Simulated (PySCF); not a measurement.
Precursor series Hf N(CH3)2-H. Gas-phase values, no solvent. One relaxed conformer stands for each flexible species; it need not be the lowest.

Quantity: redistribution energy (mixed species minus the weighted end members), in kcal/mol.

Level 1: B3LYP-D3(BJ)/def2-TZVP // r2SCAN-D4/def2-SVP (PySCF)
Level 2: PBE-D3(BJ)/def2-TZVP // r2SCAN-D4/def2-SVP (PySCF)
Level 3: B3LYP/6-31G* (LANL2DZ on Hf) // r2SCAN-D4/def2-SVP (PySCF)
Level 4: M06-2X/6-31G* (LANL2DZ on Hf) // r2SCAN-D4/def2-SVP (PySCF)

| species | level 2 | level 3 | level 4 |
|---|---|---|---|
| 3 of 4 N(CH3)2 replaced by H: [Hf(N(CH3)2)(H)3] | -6.82 | -8.93 | -7.45 |
| 2 of 4 N(CH3)2 replaced by H: [Hf(N(CH3)2)2(H)2] | -9.43 | -11.8 | -10.1 |

**Question.** What does level 1 give for each?

**Answer.** 
- 3 of 4 N(CH3)2 replaced by H: [Hf(N(CH3)2)(H)3]: -5.88
- 2 of 4 N(CH3)2 replaced by H: [Hf(N(CH3)2)2(H)2]: -8.03
